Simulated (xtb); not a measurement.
C2HCl2, charge +1, singlet, at a GFN2-xTB geometry (a state made from the parent by changing its charge); GFN1-xTB run with xtb 6.7.1.

Input for xtb:
```
$ xtb mol.xyz --gfn 1 --chrg 1 --acc 0.1 --json

# file mol.xyz
5

Cl     2.12804866    -0.17491838     0.03181519
C      0.62387817     0.20128177     0.02174947
C     -0.59492509     0.60303816     0.01836077
Cl    -2.09549450    -0.20869094    -0.05006464
H     -0.72713936     1.69543894     0.06957912
```

It wrote (shortened):

```
   ID    Z sym.   atoms
    1   17 Cl     1, 4
    2    6 C      2, 3
    3    1 H      5

           -------------------------------------------------
          |                Calculation Setup                |
           -------------------------------------------------

           -------------------------------------------------
          |                 G F N 1 - x T B                 |
           -------------------------------------------------

          ...................................................
          :                      SETUP                      :
          :.................................................:
          :  # basis functions                  30          :
          :  # atomic orbitals                  28          :
          :  # shells                           12          :
          :  # electrons                        22          :
          :  # halogen bonds                     0          :
          :  max. iterations                   250          :
          :  Hamiltonian                  GFN1-xTB          :
          :  restarted?                      false          :
          :  GBSA solvation                  false          :
          :  PC potential                    false          :
          :  electronic temp.          300.0000000     K    :
          :  accuracy                    0.1000000          :
          :  -> integral cutoff          0.3500000E+02      :
          :  -> integral neglect         0.1000000E-08      :
          :  -> SCF convergence          0.1000000E-06 Eh   :
          :  -> wf. convergence          0.2000000E-05 e    :
          :  Broyden damping             0.4000000          :
          :  net charge                          1          :
          :  unpaired electrons                  0          :
          ...................................................

 iter      E             dE          RMSdq      gap      omega  full diag
   1    -12.7198721 -0.127199E+02  0.904E+00    1.91       0.0  T
   2    -12.7824312 -0.625592E-01  0.431E+00    1.37       1.0  T
   3    -12.7875663 -0.513509E-02  0.286E+00    1.59       1.0  T
   4    -12.7977291 -0.101628E-01  0.117E-01    1.48       1.0  T
   5    -12.7977559 -0.268606E-04  0.727E-02    1.50       1.0  T
   6    -12.7977738 -0.178313E-04  0.147E-02    1.49       3.0  T
   7    -12.7977742 -0.377459E-06  0.417E-03    1.49      10.7  T
   8    -12.7977742 -0.138690E-07  0.249E-03    1.49      18.0  T
   9    -12.7977742 -0.198638E-07  0.398E-05    1.49    1124.6  T
  10    -12.7977742 -0.222755E-11  0.147E-05    1.49    3043.4  T
  11    -12.7977742 -0.328626E-12  0.104E-07    1.49  100000.0  T

   *** convergence criteria satisfied after 11 iterations ***

         :::::::::::::::::::::::::::::::::::::::::::::::::::::
         ::                     SUMMARY                     ::
         :::::::::::::::::::::::::::::::::::::::::::::::::::::
         :: total energy             -12.679962449654 Eh    ::
         :: gradient norm              0.022339290604 Eh/a0 ::
         :: HOMO-LUMO gap              1.490389900871 eV    ::
         ::.................................................::
         :: SCC energy               -12.797774190054 Eh    ::
         :: -> electrostatic           0.125172506223 Eh    ::
         :: repulsion energy           0.119526457043 Eh    ::
         :: dispersion energy         -0.001714716643 Eh    ::
         :: halogen bond corr.         0.000000000000 Eh    ::
         :: add. restraining           0.000000000000 Eh    ::
         :: total charge               1.000000000000 e     ::
         :::::::::::::::::::::::::::::::::::::::::::::::::::::

           -------------------------------------------------
          |                Property Printout                |
           -------------------------------------------------

    * Orbital Energies and Occupations

         #    Occupation            Energy/Eh            Energy/eV
      -------------------------------------------------------------
         1        2.0000           -1.2129488             -33.0060
         2        2.0000           -1.1265520             -30.6550
         3        2.0000           -0.9089348             -24.7334
         4        2.0000           -0.8390774             -22.8325
         5        2.0000           -0.7965780             -21.6760
         6        2.0000           -0.7737097             -21.0537
         7        2.0000           -0.7720002             -21.0072
         8        2.0000           -0.7320016             -19.9188
         9        2.0000           -0.6997588             -19.0414
        10        2.0000           -0.6464379             -17.5905
        11        2.0000           -0.6336693             -17.2430 (HOMO)
        12                         -0.5788985             -15.7526 (LUMO)
        13                         -0.4844870             -13.1836
        14                         -0.4374865             -11.9046
        15                         -0.3846588             -10.4671
        16                         -0.3375018              -9.1839
        17                         -0.3374923              -9.1836
        18                         -0.3148103              -8.5664
        19                         -0.2808256              -7.6417
        20                         -0.2719797              -7.4009
        21                         -0.2542348              -6.9181
        22                         -0.2539090              -6.9092
       ...                                ...                  ...
        28                          0.7155418              19.4709
      -------------------------------------------------------------
                  HL-Gap            0.0547708 Eh            1.4904 eV
             Fermi-level           -0.6062867 Eh          -16.4979 eV

  Mulliken/CM5 charges         n(s)   n(p)   n(d)
     1Cl    0.42889  0.42895   1.915  4.638  0.018
     2C     0.17948  0.17429   1.118  2.702  0.000
     3C     0.05074  0.00408   1.055  2.895  0.000
     4Cl    0.17575  0.17205   1.942  4.893 -0.010
     5H     0.16514  0.22063   0.835  0.000  0.000

Wiberg/Mayer (AO) data.
largest (>0.10) Wiberg bond orders for each atom

 ---------------------------------------------------------------------------
     #   Z sym  total        # sym  WBO       # sym  WBO       # sym  WBO
 ---------------------------------------------------------------------------
     1  17 Cl   1.973 --     2 C    1.662     3 C    0.166
     2   6 C    3.805 --     3 C    1.919     1 Cl   1.662     4 Cl   0.157
     3   6 C    3.970 --     2 C    1.919     4 Cl   1.034     5 H    0.851
                             1 Cl   0.166
     4  17 Cl   1.294 --     3 C    1.034     2 C    0.157
     5   1 H    0.981 --     3 C    0.851
 ---------------------------------------------------------------------------

Topologies differ in total number of bonds
Writing topology from bond orders to xtbtopo.mol

 dipole moment from electron density (au)
     X       Y       Z
   1.1245   0.5302   0.0474  total (Debye):    3.162

           -------------------------------------------------
          | TOTAL ENERGY              -12.679962449654 Eh   |
          | GRADIENT NORM               0.022339290604 Eh/α |
          | HOMO-LUMO GAP               1.490389900871 eV   |
           -------------------------------------------------

normal termination of xtb
```
